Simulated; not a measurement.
`[CH3][Al]([CH3])[F]` + `N=C=O` → `[CH3][Al]([CH3])[N]=C=O` + H–F at 400 K and 1 bar (ligand exchange at the Al–F bond).

Gas-phase electronic energies from the program, PBE0-D4/def2-TZVP geometries. CBS: MP2 limit from def2 TZ/QZ plus the TZ coupled-cluster correction, frozen cores. This one scheme is used for every species. Each species was taken in one conformer, which may not be the lowest.

```
                  species  CCSD(T)/CBS energy (Eh)  H − E (kJ/mol)  S (J/(mol·K))
    `[CH3][Al]([CH3])[F]`               -421.62460           225.1          395.0
                  `N=C=O`               -168.51995            72.4          252.4
`[CH3][Al]([CH3])[N]=C=O`               -489.73458           263.5          454.7
                      H–F               -100.39570            36.5          182.2
```

H − E and S are ideal-gas, rigid-rotor, harmonic terms from PBE0-D4/def2-TZVP, for one conformer and one mirror image of each species. 1 Eh = 2625.50 kJ/mol, R = 8.31446 J/(mol·K).

Q: By hand: ΔE, ΔH, ΔS and ΔG.

A: ΔE = (-489.73458) + (-100.39570) − (-421.62460) − (-168.51995) = 0.01427 Eh = 37.5 kJ/mol. Δ(H − E) = 263.5 + 36.5 − 225.1 − 72.4 = 2.5, so ΔH = 40.0 kJ/mol. ΔS = 454.7 + 182.2 − 395.0 − 252.4 = -10.5 J/(mol·K). ΔG = 40.0 − 400 × (-10.5)/1000 = 44.2 kJ/mol.

Q: By hand: the equilibrium constant, and the temperature at which ΔG would vanish if ΔH and ΔS stayed fixed.

A: log₁₀ K = −ΔG/(RT ln 10) = -5.8. ΔH and −TΔS have one sign here, so there is no such temperature.

The number of gas molecules stays the same, so ΔS is small and ΔH decides. A doubt of 5 kJ/mol in ΔE shifts log₁₀ K by 0.7 here. Other conformers and mirror images would add mixing entropy, several J/(mol·K) or more a flexible species. Modes under 60 cm⁻¹, often nearly free rotors, make the harmonic entropy too high. These are equilibria of isolated gas molecules and say nothing of rates. Largest T1 diagnostic: 0.018 (customary marks: 0.02 for closed shells, 0.045 for open ones).

ΔS is within the doubt of such terms, so its sign, and with it that verdict, could turn.

Wall times of runs on species here (2 to 12 atoms): PBE0-D4/def2-TZVP relaxation (4 runs), 0.76 to 20 s each; PBE0-D4/def2-TZVP vibrational analysis (4 runs), 1.2 s to 2.7 min each. They ran on 2 to 4 threads (processor not recorded). The program was a development build.
